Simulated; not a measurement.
Total energies of BeMe(CCH) (C3H4Be) from the program at r2SCAN-D4/def2-TZVP, gas phase (1 Eh = 27.2114 eV = 2625.5 kJ/mol). The reference geometry is relaxed at PBE0-D4/def2-TZVP.

| state | geometry | energy (Eh) |
| --- | --- | --- |
| charge 0 singlet | reference | -131.37781 |
| charge 1 doublet | reference | -130.99994 |
| free Be atom (singlet) | – | -14.64790 |
| free C atom (triplet) | – | -37.83292 |
| free H atom (doublet) | – | -0.49993 |

(1) Work out the vertical ionisation energy to the doublet.

(2) What is the binding energy per atom against free atoms?

(1) E(charge 1 doublet) − E(charge 0 singlet) = -130.99994 − (-131.37781) = 0.37787 Eh = 10.28 eV. For comparison, −ε of the highest occupied level is 7.25 eV at this level, 3.03 eV less.

(2) Atoms: 1 × (-14.64790) + 3 × (-37.83292) + 4 × (-0.49993) = -130.14638 Eh. Binding: -130.14638 − (-131.37781) = 1.23143 Eh = 33.51 eV, or 4.19 eV for each of 8 atoms (no zero-point energy, no counterpoise term).

At r2SCAN-D4/def2-TZVP the gap within one spin of the charge 1 doublet nearly closes, so an electron or hole may be smeared out by delocalisation error.

Run times: of two timed runs behind this (r2SCAN-D4/def2-TZVP single point; inputs of 8 atoms), the shorter needed 1.8 s of wall time and the longer 15 s, on 4 threads of Arm Neoverse V1. Launch command: `dft run in.yaml --threads 4 --pin off --events-out ev --progress --plain --max-ram 3916MiB`. The hosts were shared with other jobs. The program was a development build.
